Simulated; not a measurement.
Reactions of ClF2H3SSi2 (`F[SiH](F)S[SiH2]Cl`).

Calculated with an electronic-structure code (gas phase, PBE0-D4/def2-TZVP geometries, no zero-point term in ΔE). CCSD(T)/CBS is the MP2 limit (def2-TZVPP, def2-QZVPP) plus CCSD(T) − MP2 in def2-TZVPP, frozen cores. This one scheme is used for every species. Functionals use def2-TZVPP. For Se outer-core shells are correlated without core-valence functions, which leaves a few kJ/mol of doubt a bond. Scalar relativity is left out up to krypton. Each species was taken in one conformer, which may not be the lowest.

| reaction | CCSD(T)/CBS(def2) (eV) |
| --- | --- |
| `F[SiH](F)S[SiH2]Cl` + ethanol → `CCO[SiH2]Cl` + `F[SiH](F)S` | -0.44 |
| `F[SiH](F)S[SiH2]Cl` + `N[SiH](O)O` → `O[SiH](O)N[SiH](F)F` + `S[SiH2]Cl` | -0.21 |
| `F[SiH](F)S[SiH2]Cl` + `C=CNC` → `C=CN(C)[SiH2]Cl` + `F[SiH](F)S` | -0.10 |
| `F[SiH](F)S[SiH2]Cl` + `F[SiH]([SiH3])[SiH3]` → `F[SiH]([SiH3])[SiH2]Cl` + `F[SiH](F)S[SiH3]` | 0.06 |
| `F[SiH](F)S[SiH2]Cl` + `C=C[SiH](N)Cl` → `C=C[SiH](Cl)N[SiH2]Cl` + `F[SiH](F)S` | -0.02 |
| `F[SiH](F)S[SiH2]Cl` + H₂ → `F[SiH2]F` + `S[SiH2]Cl` | ? |
| `F[SiH](F)S[SiH2]Cl` + `ClB[SeH]` → `F[Si](F)(Cl)S[SiH2]Cl` + `B[SeH]` | ? |
| `F[SiH](F)S[SiH2]Cl` + NH₃ → `N[SiH](F)F` + `S[SiH2]Cl` | -0.10 |

Q: Fill in the missing values. (Best estimate.)

A: The calculation gave: `F[SiH](F)S[SiH2]Cl` + H₂ → `F[SiH2]F` + `S[SiH2]Cl`: +0.50 eV; `F[SiH](F)S[SiH2]Cl` + `ClB[SeH]` → `F[Si](F)(Cl)S[SiH2]Cl` + `B[SeH]`: -0.16 eV.

Largest T1 diagnostic: 0.013, for `F[SiH]([SiH3])[SiH3]`.

Wall times of runs on species here (2 to 14 atoms): PBE0-D4/def2-TZVPP single point (21 runs), 0.05 to 9 s each on 2 to 4 threads, plus one NVIDIA H100 GPU for 3 of the runs; PBE0-D4/def2-TZVP vibrational analysis (16 runs), 0.15 s to 5.1 min each on 2 to 4 threads, plus one NVIDIA H100 GPU for one of the runs. They ran on various AMD EPYC and Arm Neoverse processors (where recorded). Some hosts and some GPUs were shared, and the program was a development build.
